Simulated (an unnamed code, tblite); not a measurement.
Removing and adding an electron: Cu(IH)(SeMe) (C₄H₇CuN₂Se). The state is a singlet with charge 0. Geometry: PBE0-D4/def2-SVP. The unnamed code, gas phase; energy differences of separate SCF runs; the oxidised species was run as a doublet alone; the reduced species was run as a doublet alone.

```xyz
15

Cu   -0.5328    1.1081   -0.3736
C     0.8140    0.0774    0.5009
N     0.8432   -0.3656    1.7781
C     1.9751   -1.0957    2.0653
C     2.7022   -1.1196    0.9174
N     1.9725   -0.4028   -0.0047
H     0.0984   -0.1651    2.4330
H     2.1720   -1.5314    3.0403
H     3.6594   -1.5803    0.6922
H     2.2495   -0.2363   -0.9635
Se   -2.1141    2.3697   -1.4020
C    -3.2809    0.9332   -2.0679
H    -2.7499    0.2740   -2.7682
H    -4.1187    1.4031   -2.6024
H    -3.6899    0.3311   -1.2449
```

The xTB rows come from tblite. HOMO above LUMO, or a gap near zero within one spin, warns that the state may not be the lowest or that an electron is smeared out.

| level | −HOMO (eV) | vertical IE (eV) | −LUMO (eV) | vertical EA (eV) | HOMO–LUMO gap (eV) | IE − EA (eV) | remarks |
| --- | --- | --- | --- | --- | --- | --- | --- |
| GFN1-xTB | 8.88 | 12.16 | 7.54 | 4.57 | 1.35 | 7.58 | – |
| GFN2-xTB | 8.63 | 11.33 | 7.04 | 3.88 | 1.59 | 7.45 | – |
| PBE-D4/def2-SVP | 3.23 | – | 1.28 | -1.26 | 1.94 | – | HOMO above zero (-1 doublet), gap within one spin near zero (-1 doublet) |
| PBE-D4/def2-TZVP | 3.58 | 6.46 | 1.53 | – | 2.05 | – | – |
| r2SCAN-D4/def2-TZVP | 3.78 | 6.48 | 1.37 | – | 2.40 | – | – |
| PBE0-D4/def2-SVP | 4.28 | – | 0.37 | -1.39 | 3.91 | – | HOMO above zero (-1 doublet) |
| PBE0-D4/def2-TZVP | 4.58 | 6.51 | 0.60 | – | 3.98 | – | – |

   A HOMO above zero means that the electron is unbound at that level or that self-interaction error raises the level; the energy of removing that electron tells which. Raw xTB energy differences between charge states are shifted by several eV; the methods need an empirical correction for them. Sets without diffuse functions give affinities that are too small. A negative affinity means that the extra electron isn't bound; its size then hangs on the basis.

Wall time of the runs with 15 atoms in the input: PBE-D4/def2-SVP single point in the unnamed code (2 runs), 3.6 to 13 s each on 4 threads; PBE-D4/def2-TZVP single point in the unnamed code (2 runs), 7 to 13 s each on 4 threads; PBE0-D4/def2-SVP single point in the unnamed code (2 runs), 5.5 to 26 s each on 4 threads; r2SCAN-D4/def2-TZVP single point in the unnamed code (2 runs), 14 to 32 s each on 4 threads; PBE0-D4/def2-TZVP single point in the unnamed code (2 runs), 23 to 28 s each on 4 threads. They ran on Arm Neoverse V1. Each time covers all that its run computed. The hosts were shared, so the times are rough. The unnamed code was a development build.
